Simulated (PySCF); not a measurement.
Consider `ClB1Oc2ccccc2O1` (C6H4BClO2). Atom numbers as in the mapped SMILES `[Cl:1][B:2]1[O:3][c:4]2[cH:5][cH:6][cH:7][cH:8][c:9]2[O:10]1`.

Level of theory: PBE0-D3(BJ)/ma-def2-SVP single points in PySCF, grid level 2; every species was optimised with PBE0-D3(BJ)/def2-SVP. The prefix ma- adds one diffuse s and one diffuse p function on all atoms but H. Thermal corrections: GFN2-xTB frequencies, unscaled, ideal gas at 298.15 K and 1 bar, quasi-RRHO entropy. These were taken at the GFN2-xTB minima.

Rank these of its positions by gas-phase deprotonation enthalpy, most acidic first.
A. C6 (aromatic carbon)
B. C5 (aromatic carbon)

B (1599 kJ/mol), A (1637 kJ/mol).

For C5 (aromatic carbon), what are ΔE (electronic) and ΔG(298 K) of the loss of the proton?

ΔE = 1629 and ΔG = 1564 kJ/mol, beside ΔH = 1599 kJ/mol. The product is `ClB1Oc2[c-]cccc2O1`.

Of those listed, which site of deprotonation is favoured in acetone (IEF-PCM), and by how much?

C5 (aromatic carbon), by 37 kJ/mol over C6 (aromatic carbon); the gas phase favours the same one.

Caveats: structures of the anions come from def2-SVP, which lacks diffuse functions; ma-def2-SVP is a small basis, whose errors can reach tens of kJ/mol.

The PySCF run behind this (14 atoms in its input) took 4.2 min of wall time on one thread of Intel Xeon Platinum 8488C, with a peak memory of 0.75 GiB. The host was shared with other jobs, which can slow a run.
